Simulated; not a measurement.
Values are calculated unless marked as measured or tabulated.
Orbital eigenvalues (eV) of neutral radium, [Rn] 7s2, of relativity; Dirac values are averaged over j with weights 2j + 1. Spin-unpolarised spherical Kohn-Sham, PBE, point nucleus unless stated (finite: rms radius 5.7211 fm), a radial shooting solver on a logarithmic mesh with Libxc functionals. A level marked "c x" has the speed of light scaled by that factor.

| shell | non-rel. |
|---|---|
| 3p | -3623.0 |
| 3d | -3137.7 |
| 4s | -940.84 |
| 4p | -823.16 |
| 4d | -604.54 |
| 4f | -303.98 |
| 5s | -194.49 |
| 5p | -151.06 |
| 5d | -76.714 |
| 6s | -28.480 |
| 6p | -17.191 |
| 7s | -2.9922 |

Give the values at the level "Dirac, c x 2".

Answer. 
shell  Dirac, c x 2  change of magnitude (%)
3p          -3692.5                    +1.92
3d          -3132.2                    -0.17
4s          -985.22                    +4.72
4p          -839.36                    +1.97
4d          -601.58                    -0.49
4f          -296.25                    -2.54
5s          -203.78                    +4.78
5p          -153.33                    +1.50
5d          -74.941                    -2.31
6s          -29.678                    +4.21
6p          -17.117                    -0.43
7s          -3.0461                    +1.80

Cost: of two timed runs behind this, the shorter needed 0.19 s of wall time and the longer 0.24 s, on one thread (processor not recorded).
